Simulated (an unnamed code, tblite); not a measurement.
Forces on SiHMe2Et (C₄H₁₂Si) at its r2SCAN-D4/def2-SVP geometry. The state is a singlet with charge 0.

The xTB rows come from tblite. Another isomer (singlet) lies 0.57 eV lower at PBE0-D4/def2-TZVP; other spin states weren't run for this one.

GFN1-xTB (tblite), largest force 1.13 eV/Å:

```xyz
17
positions Å, forces eV/Å
C     1.282    0.219   -1.384    0.149    0.051   -0.119
C    -1.597   -0.903   -1.405   -0.152   -0.085   -0.063
C    -0.230   -0.228    1.286   -0.291   -0.283   -0.109
C     0.725    0.652    2.100    0.422    0.340    0.501
Si   -0.399    0.260   -0.534   -0.328    1.071   -0.111
H    -0.938    1.661   -0.602    0.226   -0.601    0.005
H     1.985    0.934   -0.927    0.011   -0.209   -0.222
H     1.195    0.477   -2.452    0.229   -0.082    0.181
H     1.732   -0.786   -1.317    0.080    0.267   -0.120
H    -2.589   -0.892   -0.924    0.127   -0.150   -0.239
H    -1.225   -1.941   -1.383   -0.243    0.138   -0.111
H    -1.734   -0.619   -2.461   -0.097   -0.214    0.182
H     0.095   -1.285    1.327    0.004    0.159    0.281
H    -1.240   -0.213    1.737    0.252   -0.035    0.219
H     0.776    0.339    3.156   -0.092    0.012   -0.315
H     1.752    0.614    1.699   -0.332   -0.044    0.071
H     0.410    1.709    2.086    0.034   -0.335   -0.033
```

GFN2-xTB (tblite), largest force 0.93 eV/Å:

```
C 0.675 -0.048 -0.370
C -0.477 -0.503 -0.334
C -0.140 -0.372 0.433
C 0.188 0.168 0.169
Si -0.204 0.912 -0.018
H 0.118 -0.342 0.005
H -0.304 -0.360 -0.244
H 0.101 -0.137 0.499
H -0.124 0.487 -0.078
H 0.460 -0.050 -0.273
H -0.251 0.447 -0.060
H 0.043 -0.177 0.516
H -0.021 0.434 0.169
H 0.468 0.050 -0.012
H -0.094 0.040 -0.416
H -0.478 -0.061 0.081
H 0.041 -0.487 -0.066
```

PBE-D4/def2-TZVP (unnamed code), largest force 0.14 eV/Å:

```
C 0.091 0.010 -0.057
C -0.080 -0.060 -0.055
C -0.088 -0.106 0.033
C 0.085 0.082 0.056
Si 0.031 -0.038 0.030
H -0.010 0.029 -0.002
H -0.049 -0.048 -0.023
H 0.001 -0.017 0.071
H -0.033 0.064 -0.005
H 0.067 0.003 -0.028
H -0.021 0.067 0.000
H 0.012 -0.016 0.069
H -0.014 0.074 -0.010
H 0.067 0.006 -0.035
H -0.010 0.012 -0.060
H -0.066 0.002 0.020
H 0.017 -0.064 -0.005
```

Wall times with 17 atoms in the input: PBE-D4/def2-TZVP single point in the unnamed code, 2.5 s on 4 threads, on Arm Neoverse V2. The hosts were shared with other jobs. The unnamed code was a development build.
